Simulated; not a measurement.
Compare A (`C=C[SiH2][SiH2]F`) with its isomer B (`FC1[SiH2]C[SiH2]1`).

Computed with an electronic-structure code on PBE0-D4/def2-TZVP structures; ΔE is electronic, products minus reactants. CCSD(T)/CBS is the MP2 limit (def2-TZVPP, def2-QZVPP) plus CCSD(T) − MP2 in def2-TZVPP, frozen cores. DFT in def2-TZVPP. B3LYP here is the variant with VWN-RPA as its local correlation; programs differ in this. One conformer a species, not always the lowest.

A:

Z-matrix (Å, degrees):
```
Si
C 1 1.860
Si 1 2.347 2 110.7
H 1 1.490 2 109.3 3 -119.0
H 1 1.490 2 111.1 3 120.7
C 2 1.330 1 123.5 3 113.5
H 2 1.089 1 118.3 3 -64.9
F 3 1.610 1 109.2 2 57.6
H 3 1.488 1 112.3 2 176.7
H 3 1.487 1 111.5 2 -61.0
H 6 1.086 2 121.8 1 1.6
H 6 1.086 2 122.0 1 -178.6
```

B:

Z-matrix (Å, degrees):
```
Si
C 1 1.911
Si 1 2.630 2 46.5
C 1 1.892 2 88.0 3 -22.3
H 1 1.486 2 110.8 3 89.9
H 1 1.488 2 117.8 3 -142.8
F 2 1.380 1 121.8 3 -126.1
H 2 1.101 1 107.7 3 107.6
H 3 1.486 1 104.1 2 105.5
H 3 1.488 1 146.3 2 -74.7
H 4 1.093 1 112.0 2 -90.5
H 4 1.089 1 117.4 2 142.6
```

(1) Which isomer does CCSD(T)/CBS put lower? Give the gap. (Estimate.)

(2) Give E(B) − E(A) in kcal/mol with B3LYP-D4, MP2/def2-TZVPP, PBE0-D4, r2SCAN-D4, ωB97M-V, B3LYP, CCSD/def2-TZVPP. (Best estimate.)

Largest T1 diagnostic: 0.012.

Answers

(1) The program gave: A, by 34.3 kcal/mol.

(2) The program gave: B3LYP-D4 35.1, MP2/def2-TZVPP 32.9, PBE0-D4 28.5, r2SCAN-D4 30.8, ωB97M-V 29.6, B3LYP 36.4, CCSD/def2-TZVPP 35.0. None reverses the order clearly.

In def2-TZVPP, CCSD(T) changes the Hartree–Fock value by −7.3 kcal/mol (the triples alone add −0.7 kcal/mol) and MP2 changes it by −8.8 kcal/mol. The D4 term adds −1.3 kcal/mol with B3LYP and −0.6 kcal/mol with PBE0; it sums over pairs of atoms, weighted by their polarisabilities, and B3LYP, whose exchange is more repulsive, gets the larger term.

Wall-clock times of runs on species here (12 atoms): PBE0-D4/def2-TZVPP single point (2 runs), 2 to 4.1 s each; B3LYP-D4/def2-TZVPP single point (2 runs), 3.2 to 6.5 s each; wB97M-V/def2-TZVPP single point (2 runs), 6 to 16 s each; MP2/def2-QZVPP single point (2 runs), 16 to 32 s each; PBE0-D4/def2-TZVP relaxation (2 runs), 13 to 40 s each; PBE0-D4/def2-TZVP vibrational analysis, 3.4 min. They ran on 4 threads of Arm Neoverse V1 or Intel Xeon 6975P-C. The hosts were shared, so the times are rough. The program was a development build.
